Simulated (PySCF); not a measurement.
Point-charge models of InH2(nPr), `[H][In]([H])[CH2]CC` against its computed dipole.

Coordinates (PBE0-D3(BJ)/def2-SVP, Å) and charges (e) from the PBE0/pcSseg-1 (def2-TZVP on In) density (PySCF):

```
atom       x       y       z  Mulliken  ESP-fitted
 In1   1.235   2.079   0.774   +0.4650     +0.7697
  H2   2.976   2.103   0.801   -0.1187     -0.2816
  H3   0.375   3.591   0.705   -0.1192     -0.2819
  C4   0.146   0.190   0.765   -0.5094     -0.5464
  C5  -0.193  -0.295  -0.646   -0.3280     +0.2721
  C6  -0.963  -1.610  -0.657   -0.2497     -0.4190
  H7  -0.780   0.323   1.350   +0.1358     +0.1086
  H8   0.751  -0.567   1.291   +0.1362     +0.1077
  H9   0.732  -0.419  -1.238   +0.1262     -0.0169
 H10  -0.785   0.470  -1.180   +0.1276     -0.0186
 H11  -1.917  -1.513  -0.115   +0.1099     +0.1076
 H12  -1.191  -1.941  -1.683   +0.1143     +0.0909
 H13  -0.386  -2.410  -0.167   +0.1099     +0.1079
```

Problem. Compute μ = Σ q r for each scheme (1 e·Å = 4.803 D) and compare with the dipole of the full density.

Solution. The full density gives (-0.42, -0.72, 0.02) D, 0.84 D in size; dipole vectors point from the negative to the positive end.

```tsv
scheme	μx	μy	μz	size (D)	share of the full size (%)	angle to the full dipole (°)
Mulliken	0.03	0.06	-0.02	0.06	8	164
ESP-fitted	-0.38	-0.68	-0.01	0.78	93	2
```

Problem. Which set comes closest?

Solution. Length of the difference vector: ESP-fitted 0.07 D, Mulliken 0.90 D. Closest: ESP-fitted. The schemes that divide the density aren't constrained to reproduce the dipole.

Problem. With the origin at the mean of the coordinates, (0.000, 0.000, 0.000) Å, which are the largest single terms, by size, of the ESP-fitted dipole along the direction of the full one?

Solution. In1 -8.86, H2 +4.44, H3 +4.44, C6 -3.74, H13 +1.18 D; all 13 atoms together +0.78 D. The single terms depend on the origin, their sum doesn't.

Problem. Give the size of the full dipole in other units.

Solution. 0.84 D = 0.329 au = 0.174 e·Å = 2.79 × 10⁻³⁰ C·m.

Isolated species at its PBE0-D3(BJ)/def2-SVP geometry (one conformer only). Atoms past krypton carry effective core potentials; spin–orbit coupling is left out.

Timing: the PBE0/pcSseg-1 In:def2-TZVP NMR shielding run behind this (13 atoms in its input) took 8.1 s of wall time on one thread (processor not recorded).
